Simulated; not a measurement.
The structure below was handed to an optimiser as a first guess. [HfF4]+ (intended: bonds Hf1–F2, Hf1–F3, Hf1–F4, Hf1–F5), bond Hf1-F5 stretched by 0.9 A.

```xyz
5

Hf     0.0883    -0.1212    -0.0995
F      1.2720     0.7331    -1.1875
F      0.9867    -1.2659     0.9947
F     -1.1005    -1.0570    -1.1122
F     -1.2466     1.7111     1.4047
```
Charge +1, spin multiplicity 2.

Where does a relaxation with PBE/def2-TZVP with def2 ECPs, unrestricted take it?

After 9 energy evaluations the energy has fallen by 23.7 kcal/mol and the intended bonds are there. The end point (D2d): minimum.

Final geometry:
```xyz
5

Hf    -0.0002     0.0001     0.0000
F      1.2086     0.9446    -1.1747
F      0.8986    -1.2248     1.1937
F     -1.1998    -1.0353    -1.1052
F     -0.9073     1.3155     1.0864
```

At the end point <S²> = 0.75. Spin–orbit coupling is left out, which matters for heavy atoms. The multiplicity was held at 2; other spin states were not compared, and one may lie lower. Bonds are judged by distance (1.2 times the sum of covalent radii, 1.32 for bridging hydrogen, 1.5 where pieces are held stiffly; atoms across a flat four-ring of two O, N, S or halogen bridges, and doubly bridged s-block atoms, are not joined).
